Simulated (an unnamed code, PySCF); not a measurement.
System: C$_{4}$H$_{5}$, net charge 0, doublet state. 
Geometry from a B3LYP-D3(BJ)/def2-TZVP (unnamed code) optimisation:
SMILES: CC1=C[CH]1
```xyz
9

C      1.5704    -0.0434    -0.0304
C      0.1025     0.0124     0.0296
C     -0.9996     0.6074     0.4180
C     -1.1416    -0.6389    -0.3274
H      1.9202    -0.9881     0.3956
H      1.9055    -0.0252    -1.0707
H      2.0337     0.7835     0.5078
H     -1.4719     1.4219     0.9387
H     -1.5777    -0.8170    -1.3107
```
Charge 0, spin multiplicity 2.

Dipole moments at this geometry, in debye (magnitudes).

```csv
level,program,dipole (D)
HF/def2-TZVPD,PySCF,1.72
PBE/def2-TZVPD,unnamed code,1.90
BLYP/def2-TZVPD,unnamed code,1.90
BHLYP/def2-TZVPD,unnamed code,1.83
M06-2X/def2-TZVPD,PySCF,1.83
CAM-B3LYP/def2-TZVPD,unnamed code,1.88
LC-wPBE/def2-TZVPD,unnamed code,1.86
wB97M-V/def2-TZVPD,unnamed code,1.92
CCSD(T)/aug-cc-pVDZ,unnamed code,1.80
```
